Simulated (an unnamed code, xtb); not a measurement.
C6H5ClO: 4 structures ranked

4 gas-phase structures of C6H5ClO, from a drawn sample of its isomers (lower ones may exist). Each was relaxed with GFN2-xTB; where two conformers were screened, the lower at r2SCAN-D4/def2-SVP is listed:

A. `ClC1=C[C@@H]2C=C[C@H]1O2`, a singlet
B. `C=Cc1occc1Cl`, a singlet
C. `O=C1C=CCC=C1Cl`, a singlet
D. `O=CC1=C[C@H](Cl)C=C1`, a singlet

Problem. Make a reasoned guess at their ranking by r2SCAN-D4/def2-SVP single-point energy.

Solution. Calculated order at r2SCAN-D4/def2-SVP: C (0.0), B (9.7), D (17.6), A (47.7) kcal/mol.

Energies above the lowest of each column, in kcal/mol; the last columns are at PBE0-D3(BJ)/def2-SVP geometries and were run for some of them only (a dash: not run or not comparable):

```json
{"structure": "C", "GFN2-xTB": "6.0", "HF/STO-3G": "0.0", "r2SCAN-D4/def2-SVP": "0.0", "PBE0-D3(BJ)/def2-SVP": "0.0", "CCSD(T)/def2-SVP + ΔMP2/def2-TZVPP": "0.0"}
{"structure": "B", "GFN2-xTB": "0.0", "HF/STO-3G": "0.5", "r2SCAN-D4/def2-SVP": "9.7", "PBE0-D3(BJ)/def2-SVP": "9.6", "CCSD(T)/def2-SVP + ΔMP2/def2-TZVPP": "10.5"}
{"structure": "D", "GFN2-xTB": "20.4", "HF/STO-3G": "11.4", "r2SCAN-D4/def2-SVP": "17.6", "PBE0-D3(BJ)/def2-SVP": "16.1", "CCSD(T)/def2-SVP + ΔMP2/def2-TZVPP": "13.2"}
{"structure": "A", "GFN2-xTB": "23.1", "HF/STO-3G": "11.2", "r2SCAN-D4/def2-SVP": "47.7", "PBE0-D3(BJ)/def2-SVP": "–", "CCSD(T)/def2-SVP + ΔMP2/def2-TZVPP": "–"}
```

CCSD(T)/def2-SVP + ΔMP2/def2-TZVPP puts C lowest of those it was run on; GFN2-xTB picks B. Flexible structures stand in one conformer each, not always the lowest. Frequencies (GFN2-xTB) were run for B, C, D alone. ΔMP2 is the change of the MP2 energy from the smaller to the larger basis.

Over these structures GFN2-xTB departs from r2SCAN-D4/def2-SVP by 10.8 kcal/mol on average once a common shift is removed. The r2SCAN-D4/def2-SVP energy: about 1.7 s on a shared host (unnamed code).

Hardware used for the timed runs behind this: 4 threads of Arm Neoverse V2. The machines were shared with other jobs. The unnamed code was a development build.
